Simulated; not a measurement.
Reactions of `C[CH](C)[SnH3]`.

Program: an electronic-structure code. Geometries: PBE0-D4/def2-TZVP. ΔE: electronic, gas phase. CCSD(T)/CBS adds triple-zeta CCSD(T) − MP2 to the extrapolated MP2 energy (def2 sets, frozen cores). DFT in def2-TZVPP. Elements past krypton have def2 core potentials. For Ge, Se, Sn outer-core shells are correlated without core-valence functions, which leaves a few kJ/mol of doubt a bond. Scalar relativity is left out up to krypton. One conformer a species, not always the lowest.

| reaction | MP2/CBS(def2) (kJ/mol) | ωB97X-V (kJ/mol) | HF/CBS(def2) (kJ/mol) | CCSD(T)/CBS(def2) (kJ/mol) |
| --- | --- | --- | --- | --- |
| `C[CH](C)[SnH3]` + `[OH][Ge][Cl]` → `CC(C)[O][Ge][Cl]` + `[SnH4]` | 59 | 34 | 30 | 49 |
| `C[CH](C)[SnH3]` + `[SeH][SnH3]` → `C[Se][SnH3]` + `C[CH2][SnH3]` | 6 | 7 | 4 | 7 |
| `C[CH](C)[SnH3]` + `CCN` → `CC[NH][SnH3]` + propane | -16 | -20 | -32 | -17 |
| `C[CH](C)[SnH3]` + `COC(C)=N` → `CO[C](=N)[SnH3]` + `CC(C)C` | 30 | 25 | 28 | 27 |
| `C[CH](C)[SnH3]` + `NCF` → `FC[NH][SnH3]` + propane | -17 | -24 | -35 | -19 |
| `C[CH](C)[SnH3]` + `FCS` → `FC[S][SnH3]` + propane | -85 | -88 | -102 | -85 |
| `C[CH](C)[SnH3]` + `[AlH2][CH2]OCS` → `SC[O][SnH3]` + `CC(C)[CH2][AlH2]` | -108 | -102 | -104 | -104 |
| `C[CH](C)[SnH3]` + `CCCCN` → `CCCCNC` + `C[CH2][SnH3]` | 29 | 20 | 14 | 26 |
| `C[CH](C)[SnH3]` + `S[SiH]1CO1` → `[SnH3][SiH]1CO1` + `CC(C)S` | 60 | 50 | 50 | 54 |
| `C[CH](C)[SnH3]` + CH₃NH₂ → `N[CH2][SnH3]` + propane | 6 | -1 | -7 | 3 |

Largest T1 diagnostic: 0.015, for `[SnH3][SiH]1CO1`.

Wall-clock times of runs on species here (4 to 19 atoms): PBE0-D4/def2-TZVPP single point (27 runs), 0.6 to 12 s each on 2 to 4 threads, plus one NVIDIA H100 GPU for 2 of the runs; PBE0-D4/def2-TZVP vibrational analysis (18 runs), 22 s to 8.3 min each on 2 to 4 threads. They ran on various AMD EPYC, Arm Neoverse and Intel Xeon processors (where recorded). Some hosts and some GPUs were shared with other jobs. The program was a development build.
